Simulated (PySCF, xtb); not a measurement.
CHF₂NOSi, SMILES O=C=N[SiH](F)F. One conformer was computed; it need not be the lowest.

Harmonic wavenumbers (cm⁻¹) from GFN2-xTB in xtb 6.7.1 at its own minimum, in rising order: 19, 80, 203, 208, 284, 494, 502, 622, 628, 690, 870, 918, 1552, 2500, 2526.

Question: What does PBE-D3(BJ)/def2-SVP (PySCF) give at its own minimum? (Estimate from the structure and the level; the computed values follow.)

Answer: 46, 50, 270, 275, 373, 583, 587, 609, 802, 804, 882, 964, 1504, 2292, 2418. Paired by order, the mean absolute difference is 78 cm⁻¹ and the zero-point energies are 17.3 and 17.8 kcal/mol.
